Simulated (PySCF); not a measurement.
C3H9As.
Structure used (GFN2-xTB), in Å, numbered top down from 1:
```xyz
13
C3H9As angstrom
C     -1.4598    0.1024   -1.0042
C     -0.7510   -0.3088    0.2788
C      0.7311   -0.5863    0.0541
As     1.7242    0.9865   -0.6574
H     -1.0349    1.0344   -1.3839
H     -2.5219    0.2559   -0.8255
H     -1.3437   -0.6648   -1.7682
H     -0.8611    0.4882    1.0211
H     -1.2299   -1.2051    0.6850
H      0.8424   -1.4025   -0.6672
H      1.1904   -0.9108    0.9917
H      3.0640    0.4534   -0.2346
H      1.6458    1.7580    0.6313
```

The closed-shell SCF was solved with PySCF and density fitting under several settings on one GFN2-xTB geometry (grid level 2 and gas phase unless stated).

```csv
settings,basis functions,SCF cycles,E (Eh),HOMO (eV),LUMO (eV),dipole (D)
PBE0/pcSseg-1,137,10,-2354.9253,-7.16,0.60,1.10
PBE0/def2-SVPD,170,10,-2354.8245,-7.13,0.32,1.11
```

Question: Estimate the rows for these settings: (1) HF/def2-SVP, fitting basis def2-qzvpp-jkfit; (2) B97-2/Sadlej pVTZ, fitting basis def2-universal-jkfit.

Answer: 
| settings | basis functions | SCF cycles | E (Eh) | HOMO (eV) | LUMO (eV) | dipole (D) |
| --- | --- | --- | --- | --- | --- | --- |
| HF/def2-SVP, fitting basis def2-qzvpp-jkfit | 119 | 9 | -2352.6672 | -9.64 | 3.95 | 1.07 |
| B97-2/Sadlej pVTZ, fitting basis def2-universal-jkfit | 217 | 10 | -2356.1292 | -6.93 | -0.18 | 1.11 |

Question: Over all rows, what range does the HOMO–LUMO gap span?

Answer: From 6.75 eV (B97-2/Sadlej pVTZ, fitting basis def2-universal-jkfit) to 13.59 eV (HF/def2-SVP, fitting basis def2-qzvpp-jkfit). The functional of the narrowest has 21 % exact exchange, that of the widest 100 % exact exchange.

Question: And the dipole moment?

Answer: From 1.07 D to 1.11 D; the largest is 1.04 times the smallest, and the median is 1.10 D.

Question: Compare two rows with the functional PBE0: PBE0/pcSseg-1 and PBE0/def2-SVPD. Which energy is lower, and by how much?

Answer: PBE0/pcSseg-1 (137 functions) lies 0.1008 Eh or 63 kcal/mol below PBE0/def2-SVPD (170 functions). The smaller set gives the lower energy; the two sets aren't nested, so the variational bound doesn't order them by size.

Cycle counts include a coarse-grid stage where the run had one.

One conformer stands for the species.

Wall times with 13 atoms in the input: HF/def2-SVP indirect spin-spin coupling, 16 s; PBE0/pcSseg-1 NMR shielding, 30 s; TDDFT PBE0/def2-SVPD, 40 s; B97-2/Sadlej pVTZ NMR shielding, 72 s. They ran on one thread (processor not recorded). This isn't a like-for-like benchmark.
